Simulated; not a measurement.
CH2InNO (`O=C=[N][InH2]`) at its PBE0-D4/def2-TZVP geometry, where that method's forces vanish. Charge 0, multiplicity 1. In: def2 effective core potential.

```xyz
6

O     0.7238    2.7736   -0.0269
C     0.6346    1.6215    0.1622
N     0.5920    0.4450    0.3962
In   -0.4394   -1.2564   -0.0817
H     0.1841   -2.6013    0.7514
H    -1.6952   -0.9824   -1.2013
```

Question: What forces (eV/Å) does ωB97M-V/def2-TZVPP give on these atoms? (An estimate is asked.)

Answer: Computed: 
```
O1   0.003  0.128 -0.027
C2   0.009 -0.110  0.033
N3   0.003  0.017 -0.001
In4 -0.035 -0.067 -0.014
H5  -0.052  0.066 -0.059
H6   0.072 -0.035  0.069
```

Wall time of a run on this molecule: PBE0-D4/def2-TZVP vibrational analysis, 26 s. It ran on 4 threads of Intel Xeon 6975P-C. Shared host; development build.
